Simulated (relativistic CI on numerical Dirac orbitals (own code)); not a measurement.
## Electric-dipole lines of Pa LXVI

Computed by Dirac-Coulomb-Breit CI, orbitals from a KLI potential per configuration, QED by a radiative potential, unscaled Slater integrals (own radial code, finite nucleus).

Configuration list (outside the closed core [Ne]): 3s²3p⁶3d⁸, 3s²3p⁵3d⁹, 3s²3p⁴3d¹⁰, 3s3p⁶3d⁹, 3p⁶3d¹⁰, 3s3p⁵3d¹⁰, 3s²3p⁶3d⁷4s, 3s²3p⁶3d⁷4p, 3s²3p⁴3d⁹4s, 3s²3p⁶3d⁷4d, 3s²3p⁴3d⁹4p, 3s²3p⁵3d⁸4s, 3s²3p⁶3d⁷4f, 3s²3p⁴3d⁹4d, 3s²3p⁵3d⁸4p, 3s3p⁵3d⁹4s. Levels of other configurations are missing.

```
λ vac (Å)                  Lower                   Upper   A (s⁻¹)        gf  Branching (%)
   3.5919      3s²3p⁶3d⁸ ³F4 [1]  3s²3p⁵3d⁸4s ³D°3 [178]  4.29e+13  5.81e-01           80.5
   3.5976      3s²3p⁶3d⁸ ³F4 [1]  3s²3p⁵3d⁸4s ³F°4 [174]  2.13e+13  3.72e-01           76.2
   3.6273      3s²3p⁶3d⁸ ³F4 [1]  3s²3p⁶3d⁷4p ¹G°4 [157]  1.91e+13  3.40e-01           77.1
   3.6355      3s²3p⁶3d⁸ ³F4 [1]  3s²3p⁵3d⁸4s ⁵F°5 [150]  2.45e+13  5.33e-01           86.8
   3.6528      3s²3p⁶3d⁸ ¹D2 [2]  3s²3p⁵3d⁸4s ³D°3 [143]  2.60e+13  3.63e-01           68.8
   3.6586      3s²3p⁶3d⁸ ³F4 [1]  3s²3p⁵3d⁸4s ³G°5 [122]  3.76e+13  8.29e-01           98.0
   3.8433      3s²3p⁶3d⁸ ³F4 [1]   3s²3p⁶3d⁷4p ³D°3 [99]  2.09e+13  3.25e-01           83.2
   3.8597      3s²3p⁶3d⁸ ³F4 [1]   3s²3p⁶3d⁷4p ³F°4 [96]  3.47e+13  6.97e-01           93.1
   4.0177      3s²3p⁶3d⁸ ³F4 [1]   3s²3p⁶3d⁷4p ³G°5 [72]  2.64e+13  7.02e-01           99.6
   4.0326      3s²3p⁶3d⁸ ³F4 [1]   3s²3p⁶3d⁷4p ⁵D°4 [65]  2.00e+13  4.38e-01           99.6
   4.0335      3s²3p⁶3d⁸ ¹G4 [6]  3s²3p⁶3d⁷4p ¹G°4 [112]  2.94e+13  6.46e-01           87.7
   8.8225      3s²3p⁶3d⁸ ³F2 [8]     3s²3p⁵3d⁹ ³D°1 [23]  2.51e+13  8.79e-01           73.6
   8.8576      3s²3p⁶3d⁸ ³F3 [4]     3s²3p⁵3d⁹ ³F°3 [21]  7.76e+12  6.39e-01           25.3
   8.8879    3s²3p⁵3d⁹ ³F°3 [17]     3s²3p⁴3d¹⁰ ¹D2 [29]  2.83e+13  1.68e+00           70.5
   8.9107      3s²3p⁶3d⁸ ³F3 [4]     3s²3p⁵3d⁹ ³P°2 [20]  9.46e+12  5.63e-01           33.1
   8.9770      3s²3p⁶3d⁸ ¹G4 [6]     3s²3p⁵3d⁹ ³F°3 [21]  2.08e+13  1.76e+00           67.8
   8.9932      3s²3p⁶3d⁸ ³P2 [5]     3s²3p⁵3d⁹ ³P°2 [20]  1.09e+13  6.62e-01           38.2
   9.1048      3s²3p⁶3d⁸ ³F2 [8]     3s²3p⁵3d⁹ ³F°2 [22]  1.38e+13  8.57e-01           99.7
   9.9627    3s²3p⁴3d¹⁰ ³P2 [18]     3s3p⁵3d¹⁰ ¹P°1 [31]  2.31e+13  1.03e+00           62.8
   9.9937    3s²3p⁵3d⁹ ¹D°2 [11]       3s3p⁶3d⁹ ¹D2 [25]  1.05e+13  7.89e-01           36.5
   10.010    3s²3p⁵3d⁹ ³F°4 [10]       3s3p⁶3d⁹ ³D3 [24]  1.91e+13  2.01e+00           65.4
   10.167    3s²3p⁵3d⁹ ³D°3 [12]       3s3p⁶3d⁹ ¹D2 [25]  1.00e+13  7.76e-01           34.6
   10.178    3s²3p⁵3d⁹ ³F°3 [17]       3s3p⁶3d⁹ ³D2 [27]  1.44e+13  1.12e+00           57.7
   10.259    3s²3p⁴3d¹⁰ ¹D2 [29]    3s3p⁵3d¹⁰ ³P°1 [191]  3.08e+13  1.46e+00           53.1
   10.295    3s²3p⁵3d⁹ ³D°3 [12]       3s3p⁶3d⁹ ³D3 [24]  7.62e+12  8.48e-01           26.1
   10.358    3s²3p⁴3d¹⁰ ³P2 [18]     3s3p⁵3d¹⁰ ³P°2 [30]  1.38e+13  1.11e+00           78.8
   17.709   3s²3p⁶3d⁷4s ⁵F5 [32]  3s²3p⁵3d⁸4s ³F°4 [174]  5.31e+12  2.25e+00           19.0
   17.853      3s²3p⁶3d⁸ ³F4 [1]     3s²3p⁵3d⁹ ³D°3 [12]  4.60e+12  1.54e+00           91.1
   18.235      3s²3p⁶3d⁸ ³F3 [4]     3s²3p⁵3d⁹ ³D°2 [14]  2.58e+12  6.43e-01           74.5
   18.408      3s²3p⁶3d⁸ ¹G4 [6]     3s²3p⁵3d⁹ ³F°3 [17]  2.74e+12  9.75e-01           80.5
   18.520    3s²3p⁵3d⁹ ³D°3 [12]     3s²3p⁴3d¹⁰ ³P2 [18]  4.74e+12  1.22e+00           67.0
   18.749      3s²3p⁶3d⁸ ¹D2 [2]     3s²3p⁵3d⁹ ¹D°2 [11]  2.44e+12  6.43e-01           95.8
   18.781      3s²3p⁶3d⁸ ³F4 [1]     3s²3p⁵3d⁹ ³F°4 [10]  1.08e+12  5.14e-01           91.7
   24.066  3s²3p⁶3d⁷4p ³F°3 [43]   3s²3p⁶3d⁷4d ³G4 [166]  3.37e+12  2.64e+00           94.8
   24.095  3s²3p⁶3d⁷4p ³G°5 [39]   3s²3p⁶3d⁷4d ³H6 [135]  3.62e+12  4.09e+00           98.6
   26.687   3s²3p⁶3d⁷4s ³H6 [51]  3s²3p⁶3d⁷4p ³H°6 [149]  1.73e+12  2.41e+00           61.8
   26.878   3s²3p⁶3d⁷4s ³F4 [33]   3s²3p⁶3d⁷4p ³F°4 [96]  1.89e+12  1.84e+00            5.1
   26.899   3s²3p⁶3d⁷4s ⁵F5 [32]   3s²3p⁶3d⁷4p ³G°5 [94]  1.51e+12  1.80e+00           14.2
   26.919   3s²3p⁶3d⁷4s ³P2 [34]   3s²3p⁶3d⁷4p ³D°3 [99]  2.38e+12  1.81e+00            9.4
   26.920   3s²3p⁶3d⁷4s ³D3 [36]  3s²3p⁶3d⁷4p ³F°4 [101]  2.65e+12  2.59e+00           53.4
   26.930   3s²3p⁶3d⁷4s ⁵F5 [46]  3s²3p⁶3d⁷4p ⁵G°6 [125]  2.65e+12  3.75e+00           96.6
   26.930   3s²3p⁶3d⁷4s ⁵F5 [32]   3s²3p⁶3d⁷4p ⁵G°6 [93]  2.74e+12  3.88e+00          100.0
   26.951   3s²3p⁶3d⁷4s ³F4 [33]   3s²3p⁶3d⁷4p ³D°3 [95]  2.36e+12  1.80e+00            9.1
   26.987   3s²3p⁶3d⁷4s ⁵F4 [44]  3s²3p⁶3d⁷4p ⁵G°5 [121]  2.27e+12  2.73e+00           45.8
   27.086   3s²3p⁶3d⁷4s ³H6 [51]  3s²3p⁶3d⁷4p ³I°7 [137]  2.73e+12  4.51e+00          100.0
```

Terms are leading LS components. Brackets give the number of a level in order of energy, since labels repeat. The list gives strong lines, with weight on those to low levels, without lines whose two gauges differ by over a factor of 2.5, among the lowest 200 of 1397 levels, so that lines to higher ones, which can be the strongest, are missing. Levels whose partners in the same complex of configurations lie outside the list can be far off, and so can their lines. Rates are taken at the computed energies, electric ones in the length gauge.

At this charge energies of transitions that change n are usually good to better than 1 %, and those within a shell (Δn = 0) to a few per cent.

LS names give the leading component of a level, which can be under half, so a name can repeat, a term be missing and a line seem to break the LS rules.

Time and hardware: the run behind this took 1.7 s (wall time) on one thread (processor not recorded).
